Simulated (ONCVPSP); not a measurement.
## How hard is this neptunium (Np) ONCV potential?

ONCVPSP 4.0.1 input, shortened (lines: element, Z, core and valence counts, functional; n l f; lmax; l rc ep ncon nbas qcut; lloc lpopt rc5 dvloc0; l nproj debl; icmod fcfact rcfact), PBEsol, scalar-relativistic:

```
  Np 93.00   13    5  -116133      upf
    1    0    2.00
    2    0    2.00
    2    1    6.00
    3    0    2.00
    3    1    6.00
    3    2   10.00
    4    0    2.00
    4    1    6.00
    4    2   10.00
    4    3   14.00
    5    0    2.00
    5    1    6.00
    5    2   10.00
    5    3    4.00
    6    0    2.00
    6    1    6.00
    6    2    1.00
    7    0    2.00
    3
    0    2.75    0.00    5   10    3.60
    1    2.80    0.00    4    8    5.30
    2    2.80    0.00    4    8    3.10
    3    1.10    0.00    4    9   11.30
    4    5    0.70    2.00
    0    2    2.40
    1    2    0.90
    2    2    2.30
    3    2    1.50
    3    4.75    1.40
```

Question: For each optimised wave give the share of its norm inside rc, the residual kinetic energy above qcut (Ha) and the cutoffs (Ha) for errors of 10, 1, 0.1 and 0.01 mHa per electron.

Answer:

```json
{"wave": "6s", "norm inside rc": "0.990", "residual KE": "1.2e-04", "10 mHa": "2.4", "1 mHa": "3.5", "0.1 mHa": "7.8", "0.01 mHa": "36.9"}
{"wave": "7s", "norm inside rc": "0.166", "residual KE": "3.1e-04", "10 mHa": "2.2", "1 mHa": "4.7", "0.1 mHa": "12.1", "0.01 mHa": "44.6"}
{"wave": "6p", "norm inside rc": "0.940", "residual KE": "5.3e-08", "10 mHa": "3.7", "1 mHa": "5.2", "0.1 mHa": "8.7", "0.01 mHa": "10.8"}
{"wave": "p projector 2", "norm inside rc": "0.081", "residual KE": "1.8e-07", "10 mHa": "3.0", "1 mHa": "4.3", "0.1 mHa": "8.8", "0.01 mHa": "11.1"}
{"wave": "6d", "norm inside rc": "0.455", "residual KE": "8.6e-04", "10 mHa": "3.4", "1 mHa": "4.9", "0.1 mHa": "9.8", "0.01 mHa": "26.7"}
{"wave": "d projector 2", "norm inside rc": "0.154", "residual KE": "1.3e-02", "10 mHa": "5.0", "1 mHa": "6.1", "0.1 mHa": "12.0", "0.01 mHa": "24.5"}
{"wave": "5f", "norm inside rc": "0.381", "residual KE": "3.8e-04", "10 mHa": "48.3", "1 mHa": "59.1", "0.1 mHa": "131.7", "0.01 mHa": "280.5"}
{"wave": "f projector 2", "norm inside rc": "0.109", "residual KE": "2.5e-04", "10 mHa": "45.6", "1 mHa": "57.6", "0.1 mHa": "69.6", "0.01 mHa": "141.1"}
```

The occupied waves need 59 Ha and 132 Ha for 1 and 0.1 mHa. Note: ghosts flagged at negative energy: s at -751.5 eV, s at -56.8 eV, p at -515.4 eV, d at -189.7 eV; no localised positive-energy state flagged. A true bound ghost makes a file unfit for plane-wave use. 2 of 4 tests not solved or not reliable.

Run time: the ONCVPSP run behind this needed 5 s of wall time on one thread (processor not recorded).
